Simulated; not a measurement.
H4BNSi, SMILES `B[Si]N` (charge 0, multiplicity 3).

Cartesian coordinates (Å):
SMILES: B[Si]N
```xyz
7

B     -1.5843    -0.1771     0.0920
Si     0.1934    -0.5658     0.7070
N      1.5613     0.1256    -0.0301
H     -1.6481     0.5804    -0.8364
H     -2.5307    -0.6719     0.6190
H      2.5078    -0.0513     0.2606
H      1.5006     0.7601    -0.8121
```
Charge 0, spin multiplicity 3.

### Question
Give the CASSCF energy (equal to the ROHF energy for this triplet) and the corrected energy for frozen-core fic-MRCISD+Q@CASSCF(2e,2o)/cc-pVTZ // PBE0-D3(BJ)/def2-TZVP.

### Answer

| Item | Value |
|---|---|
| CASSCF energy | -370.3738 Ha |
| corrected energy | -370.8175 Ha |
| weight of the reference | 0.881 |
